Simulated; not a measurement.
The numbers below are computed, except where a source is named.
Sc I, configuration [Ar] 3d1 4s2.

Code: a radial shooting solver on a logarithmic mesh with Libxc functionals. Model: Dirac Kohn-Sham, PBEsol, spin-unpolarised, spherical densities, finite nucleus; open shells fill j = l - 1/2 first; Fermi nuclear charge, rms radius 3.5459 fm.

Energy parts (hartree):
| part | energy |
|---|---|
| total | -763.15099 |
| kinetic | 769.74811 |
| electron-nucleus | -1814.85982 |
| Hartree | 319.91615 |
| exchange-correlation | -37.95542 |

Orbitals (lengths in bohr, moments of r in powers of bohr; r(90%) holds 90 % of the orbital's charge):
| orbital | occ. | eigenvalue (hartree) | <1/r> | r(90%) | <r^4> |
|---|---|---|---|---|---|
| 1s1/2 | 2 | -161.3621 | 20.75 | 0.131 | 0.0001330 |
| 2s1/2 | 2 | -17.40279 | 4.302 | 0.535 | 0.03463 |
| 2p1/2 | 2 | -14.36651 | 4.233 | 0.505 | 0.02790 |
| 2p3/2 | 4 | -14.19625 | 4.184 | 0.508 | 0.02872 |
| 3s1/2 | 2 | -2.01599 | 1.306 | 1.61 | 2.908 |
| 3p1/2 | 2 | -1.24488 | 1.180 | 1.80 | 4.533 |
| 3p3/2 | 4 | -1.22610 | 1.170 | 1.81 | 4.662 |
| 3d3/2 | 1 | -0.11977 | 0.7615 | 3.38 | 69.46 |
| 3d5/2 | 0 | -0.11866 | 0.7590 | 3.40 | 70.59 |
| 4s1/2 | 2 | -0.15385 | 0.3491 | 5.57 | 412.3 |
| 4p1/2 | 0 | -0.05384 | 0.2575 | 7.72 | 1540 |
| 4p3/2 | 0 | -0.05300 | 0.2558 | 7.77 | 1579 |

The highest occupied level is 3d3/2 at -3.259 eV. The density falls to 0.001 e/bohr^3 at r = 4.97 bohr. The electron density at the nucleus is 7242 e/bohr^3. For comparison, the ionisation energy in NIST's Atomic Spectra Database is 6.561 eV (measured). In exact Kohn-Sham theory the highest level is minus the ionisation energy, but local and semilocal functionals leave it too shallow, through self-interaction and a potential that decays too fast; potentials with the right tail come closer. Summed over all electrons, <r^2> = 49.78 bohr^2, which gives a Langevin (diamagnetic) susceptibility term of -39.4 x 10^-6 cm^3/mol.

Run on one thread of a shared host, so times are rough (Arm Neoverse V2): 0.09 s of CPU time, 0.09 s wall, 14 iterations on 2437 mesh points.

Beside tabulated values, note that spin-unpolarised runs miss the spin-polarisation part of the exchange energy of open shells.
